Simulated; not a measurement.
C₇H₁₈O₄Ti⁺, relaxed as a doublet with UKS PBE-D4/def2-SVP, starting from the PBE-D4/def2-SVP geometry of the neutral singlet. Force threshold 0.03 eV/Å.

The relaxation made no stability test and no search for a lower SCF solution. No other spin state of charge 1 was run.

Start:

```
atom    x (Å)    y (Å)    z (Å)
 Ti1   0.1463   0.3644  -1.0236
  O2  -0.7187  -0.3504   0.3886
  C3  -0.4702  -0.7537   1.7355
  C4   0.3157   0.3594   2.4483
  C5  -1.8364  -0.9773   2.3993
  C6   0.3462  -2.0554   1.7006
  H7   0.5347   0.0871   3.5007
  H8   1.2761   0.5413   1.9243
  H9  -0.2671   1.3030   2.4485
 H10  -2.4275  -0.0399   2.3847
 H11  -1.7197  -1.3030   3.4528
 H12  -2.4066  -1.7530   1.8506
 H13   1.3124  -1.8810   1.1856
 H14  -0.2070  -2.8408   1.1480
 H15   0.5558  -2.4269   2.7241
 O16   1.9306   0.2758  -0.7413
 C17   3.0965  -0.3344  -1.2105
 H18   2.8996  -0.9773  -2.1004
 H19   3.5522  -0.9761  -0.4210
 H20   3.8546   0.4297  -1.4997
 O21  -0.3692   2.0831  -1.1965
 C22  -1.2394   3.0293  -0.6517
 H23  -1.9062   2.5815   0.1226
 H24  -1.8857   3.4733  -1.4433
 H25  -0.6732   3.8635  -0.1763
 O26  -0.2695  -0.5372  -2.5292
 C27  -0.7523  -0.3352  -3.8244
 H28  -1.6859  -0.9197  -3.9947
 H29  -0.0064  -0.6695  -4.5818
 H30  -0.9797   0.7392  -4.0195
```

Estimate the energy that the relaxation releases and the steps that it takes.

27.7 kJ/mol, in 36 steps; 5.1 min on 4 threads of Arm Neoverse V2 on a shared host. The force fell under the threshold at step 30, but the optimiser went on and released 0.003 eV more. No frequencies were taken in this run, so the end may be a saddle point.

Does the start keep its bonding?

By distances, no bond broke or formed. The bond that changes most is Ti1–O2, from 1.80 to 1.87 Å (atoms count from 1).

Predict the relaxed structure.


Cartesian coordinates in Å:
```
Ti 0.245 0.751 -0.816
O -0.053 0.224 0.952
C -0.347 -0.848 1.800
C 0.398 -0.631 3.129
C -1.900 -0.733 2.056
C -0.023 -2.188 1.131
H 0.129 -1.431 3.846
H 1.491 -0.663 2.950
H 0.141 0.350 3.572
H -2.141 0.249 2.502
H -2.174 -1.543 2.759
H -2.447 -0.860 1.103
H 1.065 -2.250 0.924
H -0.570 -2.299 0.174
H -0.299 -3.031 1.793
O 2.050 0.870 -0.913
C 3.321 0.500 -1.342
H 3.313 -0.455 -1.910
H 3.998 0.411 -0.459
H 3.750 1.313 -1.975
O -0.517 2.332 -1.062
C -1.001 3.611 -1.352
H -1.517 4.027 -0.458
H -1.712 3.579 -2.204
H -0.155 4.291 -1.599
O -0.360 -0.471 -1.921
C -1.037 -1.137 -2.961
H -1.509 -2.062 -2.566
H -0.316 -1.423 -3.756
H -1.823 -0.486 -3.397
```
Bond lengths: 4 × C–O 1.39 to 1.41 Å; 4 × O–Ti 1.75 to 1.87 Å; 3 × C–C 1.53 to 1.58 Å; 18 × C–H 1.11 to 1.12 Å.
